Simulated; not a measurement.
The lawrencium ion Lr3+, configuration [Rn] 5f14.

Method: scalar-relativistic Kohn-Sham, PBE, spin-unpolarised, spherical densities, point nucleus; computed with a radial shooting solver on a logarithmic mesh with Libxc functionals.

Energy parts (eV):
total: -1021725.59
kinetic: 1280288.43
electron-nucleus: -2656938.39
Hartree: 370764.95
exchange-correlation: -15840.59

Orbitals (lengths in bohr, moments of r in powers of bohr; r(max) is where P^2 peaks; r(90%) holds 90 % of the orbital's charge):
\begin{tabular}{lrrrrrr}
orbital & occ. & eigenvalue (eV) & <r^4> & r(max) & r(90%) & <1/r> \\ \hline
1s & 2 & -154377.0 & 1.031e-07 & 0.006451 & 0.0214 & 154.8 \\
2s & 2 & -30225.90 & 0.00001329 & 0.04001 & 0.0751 & 36.47 \\
2p & 6 & -23852.62 & 0.00001404 & 0.03566 & 0.0761 & 27.99 \\
3s & 2 & -7913.133 & 0.0004691 & 0.1145 & 0.182 & 13.22 \\
3p & 6 & -6190.658 & 0.0006260 & 0.1206 & 0.196 & 10.90 \\
3d & 10 & -4972.505 & 0.0004932 & 0.09921 & 0.186 & 9.951 \\
4s & 2 & -2161.811 & 0.008988 & 0.2538 & 0.379 & 5.788 \\
4p & 6 & -1603.195 & 0.01350 & 0.2777 & 0.420 & 4.888 \\
4d & 10 & -1138.852 & 0.01650 & 0.2801 & 0.444 & 4.401 \\
4f & 14 & -678.4458 & 0.01620 & 0.2385 & 0.443 & 4.059 \\
5s & 2 & -525.5353 & 0.1419 & 0.5133 & 0.752 & 2.694 \\
5p & 6 & -345.1460 & 0.2482 & 0.5789 & 0.866 & 2.259 \\
5d & 10 & -183.8718 & 0.4694 & 0.6430 & 1.02 & 1.903 \\
5f & 14 & -37.5517 & 2.762 & 0.7625 & 1.56 & 1.352 \\
6s & 2 & -96.9675 & 3.336 & 1.069 & 1.66 & 1.142 \\
6p & 6 & -55.3744 & 9.158 & 1.313 & 2.14 & 0.8691 \\
\end{tabular}

The highest occupied level is 5f at -37.552 eV. The density falls to 0.001 e/bohr^3 at r = 3.21 bohr.

The run behind this took 0.2 s of wall time on one thread (processor not recorded).
